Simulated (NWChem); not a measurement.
# C$_{2}$H$_{5}$NOSi; SMILES C[Si@@H]1N=CO1

```xyz
10

C     -0.0044    -1.9754     0.4906
Si     0.0642    -0.3818    -0.4730
N      1.1393     0.9248     0.0881
C      0.0323     1.5335     0.3289
O     -1.1130     0.8150     0.0285
H     -0.0080    -1.7788     1.5675
H      0.8648    -2.6028     0.2588
H     -0.9056    -2.5469     0.2381
H      0.0301    -0.6052    -1.9392
H     -0.1187     2.5367     0.7357
```
Atoms are numbered in this order, from 1.

Computed with NWChem. Structure relaxed at the B3LYP/6-31G* (spherical d) level.

For level PBE/def2-TZVP:

highest occupied level (eV): -6.25
orbital gap (eV): 4.99

Question: Estimate the same quantities for level B3LYP/def2-TZVP.

Answer: The highest occupied level (eV) is -7.53 and the orbital gap (eV) is 7.07.
